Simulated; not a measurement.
Neutral mendelevium inside a hard spherical wall (all orbitals vanish at R), configuration held at [Rn] 5f13 7s2 and not refilled when levels cross. All-electron calculation, scalar-relativistic Kohn-Sham, r2SCAN, spin-unpolarised, spherical densities, finite nucleus; meta-GGA in the generalised Kohn-Sham scheme; Fermi nuclear charge, rms radius 5.89 fm (estimated from 0.836 A^(1/3) + 0.57 fm). Program: a radial shooting solver on a logarithmic mesh with Libxc functionals. Eigenvalues in eV, with the zero of energy where the potential of the charges vanishes at infinity; a dash marks a level that is unbound or too diffuse for the functional's potential to be trusted. A positive occupied level is held by the wall or, in an anion where self-interaction has pushed it up, behind a barrier. The pressure on the wall is -dE/dV.

R (bohr)  E (hartree)  kinetic (hartree)    e(6s)    e(6p)   e(5f)   e(7s)  e(7p, empty)  e(6d, empty)  pressure (GPa)
free      -35612.7018          43759.909  -63.181  -26.223  -5.601  -4.170        -0.541        -0.126               0
15        -35612.7018          43759.909  -63.180  -26.222  -5.600  -4.169        -0.531        -0.122        < 0.0001
10        -35612.7003          43759.926  -63.075  -26.119  -5.497  -4.089        -0.239         0.017          0.0360
8         -35612.6903          43760.005  -62.681  -25.732  -5.110  -3.741         0.648         0.476           0.419
7         -35612.6708          43760.129  -62.187  -25.250  -4.624  -3.222         1.807         1.054            1.46
5         -35612.4688          43761.107  -59.710  -22.920  -2.167   0.636         9.308         4.258            23.2
3.5       -35611.2455          43766.606  -52.794  -16.481   5.170  17.362        36.393        14.496             407

Run times: 7 timed runs behind this took 0.15 to 0.18 s of wall time each (median 0.17 s), on one thread of Arm Neoverse V2. The hosts were shared, so the times are rough.
